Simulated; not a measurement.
Reaction (formal exchange of groups at the Al–Ge bond): `[CH3][Ge]([F])([F])[AlH2]` + `COCCCl` → `[AlH2][O]CCCl` + `[CH3][Ge]([CH3])([F])[F]`

Computed with an electronic-structure code on PBE0-D4/def2-TZVP structures; ΔE is electronic, products minus reactants. CBS: MP2 limit from def2 TZ/QZ plus the TZ coupled-cluster correction, frozen cores. Functionals use def2-TZVPP. B3LYP here is the variant with VWN-RPA as its local correlation; programs differ in this. For Ge outer-core shells are correlated without core-valence functions, which leaves a few kJ/mol of doubt a bond. Scalar relativity is left out up to krypton. One conformer a species, not always the lowest.

`[CH3][Ge]([F])([F])[AlH2]`:

Cartesian coordinates in Å:
```
C 0.749 -0.777 1.410
Ge 0.475 0.111 -0.290
F 1.480 1.543 -0.225
F 1.287 -0.897 -1.469
Al -1.701 0.810 -1.327
H 1.820 -0.934 1.546
H 0.368 -0.162 2.226
H 0.241 -1.742 1.421
H -3.056 0.521 -0.559
H -1.664 1.528 -2.734
```

`COCCCl`:

Cartesian coordinates in Å:
```
C -0.273 1.583 -0.625
O -0.903 0.330 -0.686
C -0.047 -0.754 -0.442
C 0.144 -0.986 1.045
Cl 1.204 -2.391 1.307
H 0.567 1.640 -1.331
H 0.101 1.818 0.380
H -1.016 2.332 -0.899
H 0.929 -0.605 -0.924
H -0.510 -1.636 -0.888
H -0.810 -1.196 1.527
H 0.614 -0.135 1.536
```

`[AlH2][O]CCCl`:

```xyz
11

Al    0.331    0.079    2.292
O     0.301   -0.539    0.717
C    -0.526   -0.325   -0.388
C     0.323    0.126   -1.558
Cl   -0.691    0.352   -3.002
H    -0.764    1.148    2.697
H     1.472   -0.472    3.227
H    -1.037   -1.256   -0.655
H    -1.299    0.430   -0.188
H     1.080   -0.621   -1.795
H     0.811    1.077   -1.346
```

`[CH3][Ge]([CH3])([F])[F]`:

```xyz
11

C     0.912   -1.131    0.912
Ge    0.291    0.009   -0.511
C    -1.266    1.121   -0.293
F     1.612    1.037   -0.976
F     0.035   -0.988   -1.910
H     1.800   -1.668    0.575
H     0.140   -1.853    1.181
H     1.167   -0.535    1.789
H    -2.142    0.506   -0.082
H    -1.434    1.679   -1.214
H    -1.115    1.823    0.528
```

**Question.** Is it downhill or uphill in electronic energy at CCSD(T)/CBS, and by how much? (An estimate is asked.)

**Answer.** The calculation gave: Downhill: ΔE = -51.0 kcal/mol.

**Question.** What do these levels give: PBE-D4, PBE0-D4, ωB97X-V, r2SCAN, B3LYP, HF/def2-TZVPP, MP2/def2-TZVPP, CCSD/def2-TZVPP, MP2/def2-QZVPP, SCS-MP2/def2-QZVPP, MP2/CBS(def2), CCSD/CBS(def2)? (An estimate is asked.)

**Answer.** The calculation gave: PBE-D4 -45.0, PBE0-D4 -46.9, ωB97X-V -48.9, r2SCAN -49.9, B3LYP -48.2, HF/def2-TZVPP -50.9, MP2/def2-TZVPP -54.3, CCSD/def2-TZVPP -51.3, MP2/def2-QZVPP -54.3, SCS-MP2/def2-QZVPP -52.9, MP2/CBS(def2) -54.2, CCSD/CBS(def2) -51.2 kcal/mol.

Largest T1 diagnostic among the species: 0.012.

From PBE to PBE0 (25 % exact exchange), in def2-TZVPP and without D4, ΔE moves by −2.0 kcal/mol.

Wall times of runs on species here (10 to 12 atoms): PBE-D4/def2-TZVPP single point (4 runs), 1.8 to 3 s each; PBE0-D4/def2-TZVPP single point (4 runs), 2.2 to 4.4 s each; wB97X-V/def2-TZVPP single point (4 runs), 5.5 to 10 s each; PBE0-D4/def2-TZVP relaxation (4 runs), 21 to 54 s each; PBE0-D4/def2-TZVP vibrational analysis (3 runs), 2.1 to 3.1 min each; CCSD(T)/def2-TZVPP single point (4 runs), 2.7 to 4.2 min each. They ran on 4 threads of Arm Neoverse V1 or Intel Xeon Platinum 8488C. The hosts were shared, and the program was a development build.
